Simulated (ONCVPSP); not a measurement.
**Logarithmic derivatives: platinum (Pt), ONCV**

| Property | Result |
| --- | --- |
| Element | Pt (Z = 78) |
| Generator | ONCVPSP 4.0.1 |
| Type | optimised norm-conserving Vanderbilt (ONCV) |
| Functional | PBE |
| Relativity | scalar-relativistic |
| Frozen core | [Kr] 4d10 4f14 |
| Valence charge | 18 |
| Reference configuration | 5s2 5p6 5d9 6s1 |
| Partial waves | 5s+6s: rc 1.75 bohr, ncon 4, nbas 8, qcut 6.7 1/bohr, 2 projectors; 5p: rc 1.30 bohr, ncon 5, nbas 8, qcut 6.7 1/bohr, 2 projectors, debl 3.6 Ha; 5d: rc 2.40 bohr, ncon 3, nbas 8, qcut 7.9 1/bohr, 1 projector |
| Local potential | polynomial inside 0.90 bohr (lpopt 5, dvloc0 2 Ha) |
| Core correction | Teter function, fcfact 2.5, rcfact 1.45 |

The phase is arctan(r·R′/R) of the radial function R(r), unwrapped; energies in Ha, scanned from -5 to 5 Ha. A pole is an energy at which the radial function vanishes at the test radius. The pseudo phase is shifted by a multiple of π to meet the all-electron one at the reference energy, and phase errors are pseudo minus all-electron; the curves can meet again beyond the range given. Levels narrower than the energy grid can be missing from the lists of poles. Where the grid stepped over a known ghost or core level, its pole and its step of π were put in at the level’s energy.

| channel | radius (bohr) | reference energy (Ha) | poles, all-electron | poles, pseudo | unbroken range about the reference energy with phases within 0.05 rad | phase error 1 Ha above the reference energy (rad) |
| --- | --- | --- | --- | --- | --- | --- |
| s | 1.78 | -0.21 | -3.57, 4.74 | -3.57, -0.78, 4.77 | above -0.8 | +0.003 |
| p | 1.32 | -2.06 | 0.36 | 0.36 | the whole range | -0.000 |
| d | 2.44 | -0.23 | 0.04, 3.74 | 0.04, 3.71 | the whole range | +0.003 |

Note: ghosts flagged at negative energy: s at -21.2 eV; no localised positive-energy state flagged. A true bound ghost makes a file unfit for plane-wave use.

Phases in the d channel:

```tsv
E (Ha)	all-electron	pseudo
-4.96	1.421	1.421
-4.48	1.412	1.412
-4.00	1.401	1.401
-3.52	1.387	1.387
-3.04	1.370	1.370
-2.56	1.347	1.347
-2.08	1.315	1.315
-1.60	1.262	1.262
-1.12	1.153	1.153
-0.64	0.711	0.712
-0.16	-1.347	-1.347
0.32	-1.741	-1.740
0.80	-2.026	-2.023
1.28	-2.894	-2.876
1.76	-4.134	-4.126
2.24	-4.460	-4.458
2.72	-4.584	-4.584
3.20	-4.655	-4.656
3.68	-4.706	-4.709
4.16	-4.752	-4.759
4.64	-4.803	-4.819
```

Timing: the ONCVPSP run behind this needed 4.9 s on one thread (processor not recorded).
